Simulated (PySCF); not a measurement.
Computed IR spectrum (relative IR intensity) of a molecule C2H5N3Si. Coordinates come from a PBE-D3(BJ)/def2-SVP optimisation. One conformer was computed; it need not be the lowest. Computed with PBE-D3(BJ)/def2-SVP in PySCF 2.14.0. Frequencies are harmonic and unscaled.

Lines under 2 % of the strongest are left out, and lines within 2 cm⁻¹ are merged.

ν (cm⁻¹): 118 (w), 246 (w), 374 (s), 405 (m), 504 (w), 612 (m), 666 (w), 686 (vw), 743 (w), 837 (w), 851 (vw), 864 (m), 884 (m), 914 (vs), 1488 (m), 1576 (m), 1644 (vw), 2204 (m), 2975 (m), 2992 (m), 3499 (m), 3597 (m) (against the strongest line: vs over 80 %, s over 45 %, m over 15 %, w over 4 %, vw less)

Task: Which molecule gave these data?
A) N#C/N=C\[SiH2]N
B) N#C/C=N/[SiH2]N
C) N[SiH]1N=CC=N1
D) N[Si@H]1C=NC=N1

Result: C, N[SiH]1N=CC=N1
